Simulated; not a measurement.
The numbers below are computed, except where a source is named.
Minus the highest occupied eigenvalue as an estimate of the ionisation energy, Np20+ to Np39+. The LB94 potential has the -1/r tail that LDA and GGA lack but no energy functional. Code: a radial shooting solver on a logarithmic mesh with Libxc functionals. Model: non-relativistic Kohn-Sham, LB94 model potential, spin-polarised, spherical densities, point nucleus; open shells are filled with parallel spins first (spin-orbit coupling, left out, can overturn this in heavy ions); relativity is left out, which matters for an element this heavy.

| species | configuration | HOMO | -e(HOMO) (eV) | <r> (bohr) | IE, NIST (eV) | kind |
|---|---|---|---|---|---|---|
| Np20+ | [Xe] 4f14 5d5 | 5d up | 505.97 | 0.779 | 495 | theory |
| Np21+ | [Xe] 4f14 5d4 | 5d up | 535.22 | 0.771 | 535 | theory |
| Np22+ | [Xe] 4f14 5d3 | 5d up | 564.91 | 0.763 | 565 | theory |
| Np23+ | [Xe] 4f14 5d2 | 5d up | 595.04 | 0.755 | 596 | theory |
| Np24+ | [Xe] 4f14 5d1 | 5d up | 625.63 | 0.747 | 626 | theory |
| Np25+ | [Xe] 4f14 | 5p | 755.93 | 0.705 | 770 | theory |
| Np26+ | [Kr] 4d10 4f14 5s2 5p5 | 5p down | 788.69 | 0.699 | 810 | theory |
| Np27+ | [Kr] 4d10 4f14 5s2 5p4 | 5p down | 821.94 | 0.693 | 850 | theory |
| Np28+ | [Kr] 4d10 4f14 5s2 5p3 | 5p up | 857.14 | 0.691 | 880 | theory |
| Np29+ | [Kr] 4d10 4f14 5s2 5p2 | 5p up | 890.89 | 0.685 | 980 | theory |
| Np30+ | [Kr] 4d10 4f14 5s2 5p1 | 5p up | 925.10 | 0.679 | 1020 | theory |
| Np31+ | [Kr] 4d10 4f14 5s2 | 5s | 1017.4 | 0.662 | 1130 | theory |
| Np32+ | [Kr] 4d10 4f14 5s1 | 5s up | 1053.4 | 0.658 | 1170 | theory |
| Np33+ | [Kr] 4d10 4f14 | 4f | 1381.7 | 0.329 | 1280 | theory |
| Np34+ | [Kr] 4d10 4f13 | 4f down | 1446.4 | 0.326 | 1360 | theory |
| Np35+ | [Kr] 4d10 4f12 | 4f down | 1512.1 | 0.322 | 1430 | theory |
| Np36+ | [Kr] 4d10 4f11 | 4f down | 1578.8 | 0.319 | 1510 | theory |
| Np37+ | [Kr] 4d10 4f10 | 4f down | 1646.6 | 0.316 | 1590 | theory |
| Np38+ | [Kr] 4d10 4f9 | 4f down | 1715.3 | 0.313 | 1670 | theory |
| Np39+ | [Kr] 4d10 4f8 | 4f down | 1784.9 | 0.310 | 1740 | theory |

Reference values: NIST Atomic Spectra Database (exp. = measured, semi-emp. = semi-empirical, theory = theoretical value adopted there). Relativity is left out here, which matters for elements this heavy. Open shells are spherical and high-spin; term and fine-structure splittings are not resolved. For the highly charged ions the gap to NIST does not measure LB94 alone. Relativity, which these runs lack, binds the s electron of Np32+ more strongly by about 19 eV (Dirac minus Schroedinger energy of a one-electron ion with the same level; inner penetration adds to it), while NIST minus -e(HOMO) is 116.63 eV. Steps in the NIST column where removal passes from j = l + 1/2 to j = l - 1/2 have no counterpart in these runs.

Time and hardware: 20 timed runs behind this needed 0.33 to 0.47 s of wall time each (median 0.41 s), on one thread (processor not recorded).
